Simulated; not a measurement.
(MeMg-mu-H)2 (C₂H₈Mg₂). Total charge 0; singlet. Geometry B3LYP-D4/def2-SVP, basis def2-TZVP.

| run | HOMO (eV) | LUMO (eV) |
| --- | --- | --- |
| A | -6.76 | -1.33 |
| B | -5.60 | -1.96 |
| C | -7.85 | -0.74 |
| D | -5.47 | -1.85 |
| E | -9.49 | 0.41 |
| F | -5.78 | -1.65 |

LC-ωPBE has ω = 0.4 bohr⁻¹.

Problem. The runs used BHLYP, BLYP, LC-ωPBE, PBE, PBE0, r2SCAN. Estimate which is which.

Solution. A PBE0 (25 % exact exchange); B PBE (0 % exact exchange); C BHLYP (50 % exact exchange); D BLYP (0 % exact exchange); E LC-ωPBE (range-separated); F r2SCAN (0 % exact exchange). Exact exchange lowers occupied and raises empty levels; among semilocal functionals meta-GGAs tend to open the gap a little, and such runs are hard to tell apart. The gap grows from 3.61 eV (BLYP) to 9.91 eV (LC-ωPBE).

Timing: 6 timed runs behind this (inputs of 12 atoms) took 1.7 to 2.9 s of wall time each (median 1.8 s), on 4 threads of Arm Neoverse V2. Of these: LC-wPBE/def2-TZVP single point, 1.8 s. The hosts were shared, and the program was a development build.
